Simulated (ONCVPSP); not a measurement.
PBE ONCV dataset for In, scalar-relativistic all-electron reference.

Input for ONCVPSP 4.0.1:

```
# ATOM AND REFERENCE CONFIGURATION
# atsym  z   nc   nv     iexc    psfile
  In 49.00    9    2        4      upf
#
#   n    l    f
    1    0    2.00
    2    0    2.00
    2    1    6.00
    3    0    2.00
    3    1    6.00
    3    2   10.00
    4    0    2.00
    4    1    6.00
    4    2   10.00
    5    0    1.00
    5    1    2.00
#
# PSEUDOPOTENTIAL AND OPTIMIZATION
# lmax
    2
#
#   l,   rc,      ep,       ncon, nbas, qcut
    0    1.60    0.00    4    7    4.10
    1    2.25    0.00    4    7    3.90
    2    2.30    0.47    4    8    4.30
#
# LOCAL POTENTIAL
# lloc, lpopt,  rc(5),   dvloc0
    4    5    1.15    1.00
#
# VANDERBILT-KLEINMAN-BYLANDER PROJECTORs
# l, nproj, debl
    0    2    1.30
    1    2    1.30
    2    2    1.40
#
# MODEL CORE CHARGE
# icmod, fcfact, rcfact
    2    0.20    0.65
#
# LOG DERIVATIVE ANALYSIS
# epsh1, epsh2, depsh
   -2.00    5.00    0.02
#
# OUTPUT GRID
# rlmax, drl
    6.00    0.01
#
# TEST CONFIGURATIONS
# ncnf
    4
# nvcnf
#   n    l    f
    2
    5    0    2.00
    5    1    1.00
#
    2
    5    0    2.00
    5    1    0.00
#
    2
    5    0    1.00
    5    1    0.00
#
    2
    5    0    2.00
    5    1    0.50
#
```

Command:

```bash
oncvpsp.x < In.dat > In.out
```

Resulting log (shortened: citation, most of the input echo, consistency checks and plot data are left out):

```
ONCVPSP  (Optimized Norm-Conservinng Vanderbilt PSeudopotential)
scalar-relativistic version 4.0.1

#   n    l    f        energy (Ha)
    1    0    2.00    -1.0200168E+03
    2    0    2.00    -1.5277709E+02
    2    1    6.00    -1.3712893E+02
    3    0    2.00    -2.9040374E+01
    3    1    6.00    -2.3916285E+01
    3    2   10.00    -1.5962745E+01
    4    0    2.00    -4.4592408E+00
    4    1    6.00    -2.9330396E+00
    4    2   10.00    -7.4383223E-01
    5    0    1.00    -3.3811573E-01
    5    1    2.00    -1.1829964E-01

Reference configufation results
  iterations    22
  all-electron total energy (Ha)   -5.88142129D+03

Begin loop to  construct optimized pseudo wave functions
and semi-local pseudopoentials for all angular momenta

   Wellstate for l =  0  n =  6
     eigenvalue =   0.9619
     asymptotic potential =   1.4619
     half-point radius =  3.5362

Calculating optimized projector #   1

 for l=   0

    Fraction of norm inside rc  0.121147
    Optimizing pswf for qcut=   4.10 a_B^-1,  ecut=   8.42 Ha

optimize: ERROR ps0norm > uunorm, code will stop
```

The run stopped because the continuity conditions at rc already need more norm inside rc than the all-electron wave has, so norm conservation cannot be met.

The run took about 0.39 s on one core of a shared server CPU.
